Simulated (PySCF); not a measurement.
C₂H₄FNOSi, SMILES C([SiH2]N=C=O)F.

The structure is a stationary point at B3LYP-D3(BJ)/def2-SVP. This is a generated structure with no PubChem entry under its InChIKey; it may be hypothetical. One conformer was computed; it need not be the lowest.

Two levels are set side by side: PBE/def2-TZVP (PySCF) and B3LYP/def2-TZVP (PySCF). Same geometry, gas phase. Differences are taken from unrounded values.

```
quantity                     B3LYP
---------------------------  -----
orbital gap (eV)              8.18
highest occupied level (eV)  -8.27
lowest empty level (eV)      -0.09
dipole moment (D)             3.05
mean polarisability (bohr³)   58.7
```

Q: What does PBE give, and how far is it from B3LYP? (The exact figures need the calculation; the answer reports its results.)

A: 
```
quantity                       PBE  PBE minus B3LYP
---------------------------  -----  ---------------
orbital gap (eV)              6.34            -1.83
highest occupied level (eV)  -7.07             1.20
lowest empty level (eV)      -0.72            -0.63
dipole moment (D)             2.86            -0.19
mean polarisability (bohr³)   61.0              2.3
```

PBE's occupied levels lie high since its potential decays too fast outside the molecule; exact exchange lowers them and widens the gap. PBE's more diffuse valence density responds more strongly to a field. Differences between two approximate levels are no errors against the true value.

Rough cost on one machine, each run with all the roots and properties that it gave: B3LYP against PBE within a factor of 2.
